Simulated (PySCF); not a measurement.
C$_{3}$H$_{10}$Cl$_{2}$GaN (SMILES CNC.[CH3][Ga]([Cl])[Cl]), singlet, at a GFN2-xTB geometry (such geometries of metal compounds can be far from the true shape); CASSCF(2,2)/STO-3G (PySCF).

The PySCF input:
```python
from pyscf import gto, scf, mcscf
import numpy

mol = gto.Mole()
mol.atom = '''
    Ga    0.222235    0.542913   -0.124231
    Cl    0.657424    0.053812   -2.139619
    Cl    1.627065   -0.130258    1.304373
    C    -0.745050    2.301665    0.218289
    H    -0.947780    2.455461    1.278812
    H    -1.684919    2.356761   -0.334338
    H    -0.119803    3.131491   -0.121129
    C    -2.080048   -0.815021    1.490264
    N    -1.401682   -1.003819    0.212411
    C    -0.872552   -2.358098    0.074427
    H    -2.878059   -1.550154    1.638534
    H    -1.347452   -0.916255    2.292096
    H    -2.502745    0.188871    1.532482
    H    -2.075355   -0.850865   -0.539624
    H    -1.661363   -3.112329    0.159966
    H    -0.128453   -2.525490    0.854215
    H    -0.381978   -2.452768   -0.895417
'''
mol.basis = 'sto-3g'
mol.charge = 0
mol.spin = 0
mol.verbose = 4
mol.build()

mf = scf.RHF(mol)
mf.kernel()
mc = mcscf.CASSCF(mf, 2, 2)
mc.fix_spin_(ss=0.0)
mc.kernel()
occ = numpy.linalg.eigvalsh(mc.fcisolver.make_rdm1(mc.ci, mc.ncas, mc.nelecas))[::-1]
ss = mc.fcisolver.spin_square(mc.ci, mc.ncas, mc.nelecas)[0]
print('natural occupations', occ.round(4), ' <S^2>', round(ss, 4))
```

What the program printed (banner, timings and long lists left out):

```
PySCF version 2.14.0

[INPUT] verbose = 4
[INPUT] num. atoms = 17
[INPUT] num. electrons = 100
[INPUT] charge = 0
[INPUT] spin (= nelec alpha-beta = 2S) = 0
[INPUT] symmetry False subgroup None
[INPUT] Mole.unit = angstrom
[INPUT] Symbol           X                Y                Z      unit          X                Y                Z       unit  Magmom
[...]
nuclear repulsion = 815.98828888484
number of shells = 40
number of NR pGTOs = 198
number of NR cGTOs = 66
basis = sto-3g
ecp = {}

******** <class 'pyscf.scf.hf.RHF'> ********
method = RHF
initial guess = minao
damping factor = 0
level_shift factor = 0
DIIS = <class 'pyscf.scf.diis.CDIIS'>
diis_start_cycle = 1
diis_space = 8
diis_damp = 0
SCF conv_tol = 1e-09
SCF conv_tol_grad = None
SCF max_cycles = 50
direct_scf = True
direct_scf_tol = 1e-13
Set gradient conv threshold to 3.16228e-05
Initial guess from minao.
init E= -2979.52214741271
[...]
cycle= 1 E= -2981.88201058483  delta_E= -2.36  |g|= 0.49  |ddm|= 4.66
[...]
cycle= 2 E= -2982.00854423868  delta_E= -0.127  |g|= 0.121  |ddm|= 1.11
[...]
cycle= 3 E= -2982.0168876328  delta_E= -0.00834  |g|= 0.0362  |ddm|= 0.276
[...]
cycle= 4 E= -2982.01788988065  delta_E= -0.001  |g|= 0.013  |ddm|= 0.114
[...]
cycle= 5 E= -2982.0180013301  delta_E= -0.000111  |g|= 0.0037  |ddm|= 0.0373
[...]
cycle= 6 E= -2982.0180181443  delta_E= -1.68e-05  |g|= 0.00162  |ddm|= 0.0157
[...]
cycle= 7 E= -2982.01802261587  delta_E= -4.47e-06  |g|= 0.000541  |ddm|= 0.0105
[...]
cycle= 8 E= -2982.01802312868  delta_E= -5.13e-07  |g|= 0.000181  |ddm|= 0.00359
[...]
cycle= 9 E= -2982.01802318568  delta_E= -5.7e-08  |g|= 7.27e-05  |ddm|= 0.00113
[...]
cycle= 10 E= -2982.01802319429  delta_E= -8.61e-09  |g|= 3.04e-05  |ddm|= 0.000397
[...]
cycle= 11 E= -2982.01802319598  delta_E= -1.69e-09  |g|= 8.42e-06  |ddm|= 0.000205
[...]
cycle= 12 E= -2982.01802319609  delta_E= -1.09e-10  |g|= 3.38e-06  |ddm|= 5.04e-05
[...]
Extra cycle  E= -2982.01802319611  delta_E= -2.73e-11  |g|= 2.15e-06  |ddm|= 1.15e-05
converged SCF energy = -2982.01802319611

******** <class 'pyscf.mcscf.mc1step.CASSCF'> ********
CAS (1e+1e, 2o), ncore = 49, nvir = 15
max_cycle_macro = 50
max_cycle_micro = 4
conv_tol = 1e-07
conv_tol_grad = None
orbital rotation max_stepsize = 0.02
orbital rotation threshold for CI restart = 0.01
augmented hessian ah_max_cycle = 30
augmented hessian ah_conv_tol = 1e-12
augmented hessian ah_linear dependence = 1e-14
augmented hessian ah_level shift = 1e-08
[...]
CASCI E = -2982.01804277204  S^2 = 0.0000000
[...]
               |grad[o]|=0.0062  |grad[c]|=0.00892  |ddm|=0.011  |maxRot[o]|=0.0883
macro iter  27 ( 16 JK    4 micro), CASSCF E = -2982.03036231067  dE = -6.09320682e-04  S^2 = 0.0000000
               |grad[o]|=0.00483  |grad[c]|=0.0232  |ddm|= 0.01  |maxRot[o]|=0.134
macro iter  28 ( 17 JK    4 micro), CASSCF E = -2982.03050370550  dE = -1.41394823e-04  S^2 = 0.0000000
               |grad[o]|=0.00451  |grad[c]|=0.0225  |ddm|=0.00512  |maxRot[o]|=0.116
macro iter  29 ( 17 JK    4 micro), CASSCF E = -2982.03108362575  dE = -5.79920251e-04  S^2 = 0.0000000
               |grad[o]|=0.00456  |grad[c]|=0.00925  |ddm|=0.00881  |maxRot[o]|=0.0702
macro iter  30 ( 16 JK    4 micro), CASSCF E = -2982.03104029525  dE =  4.33305036e-05  S^2 = 0.0000000
               |grad[o]|=0.00198  |grad[c]|=0.00319  |ddm|=0.00224  |maxRot[o]|=0.0577
macro iter  31 ( 11 JK    3 micro), CASSCF E = -2982.03117513677  dE = -1.34841522e-04  S^2 = 0.0000000
               |grad[o]|=0.00225  |grad[c]|=0.000591  |ddm|=0.00169  |maxRot[o]|=0.0382
macro iter  32 ( 21 JK    4 micro), CASSCF E = -2982.03117238732  dE =  2.74944523e-06  S^2 = 0.0000000
               |grad[o]|=0.00125  |grad[c]|=0.00119  |ddm|=0.00198  |maxRot[o]|=0.00308
macro iter  33 ( 24 JK    4 micro), CASSCF E = -2982.03123635587  dE = -6.39685522e-05  S^2 = 0.0000000
               |grad[o]|=0.00128  |grad[c]|=0.000312  |ddm|=0.00072  |maxRot[o]|=0.0293
macro iter  34 ( 16 JK    4 micro), CASSCF E = -2982.03125119050  dE = -1.48346230e-05  S^2 = 0.0000000
               |grad[o]|=0.000699  |grad[c]|=0.000377  |ddm|=0.000703  |maxRot[o]|=0.0111
macro iter  35 ( 13 JK    4 micro), CASSCF E = -2982.03126420727  dE = -1.30167728e-05  S^2 = 0.0000000
               |grad[o]|=0.000469  |grad[c]|=0.000127  |ddm|=0.000168  |maxRot[o]|=0.0235
macro iter  36 (  3 JK    1 micro), CASSCF E = -2982.03126430753  dE = -1.00257239e-07  S^2 = 0.0000000
               |grad[o]|=0.000238  |grad[c]|=6.98e-05  |ddm|=0.000179  |maxRot[o]|=0.00149
macro iter  37 (  3 JK    1 micro), CASSCF E = -2982.03126430888  dE = -1.35696610e-09  S^2 = 0.0000000
               |grad[o]|=4.76e-05  |grad[c]|=1.13e-05  |ddm|=3.03e-05  |maxRot[o]|=4.83e-05
1-step CASSCF converged in  37 macro (566 JK 123 micro) steps
CASSCF canonicalization
Density matrix diagonal elements [1.97575392 0.02424608]
CASSCF energy = -2982.03126430888
CASCI E = -2982.03126430888  E(CI) = -1.38654103150930  S^2 = 0.0000000
natural occupations [1.9758 0.0242]  <S^2> 0.0
```
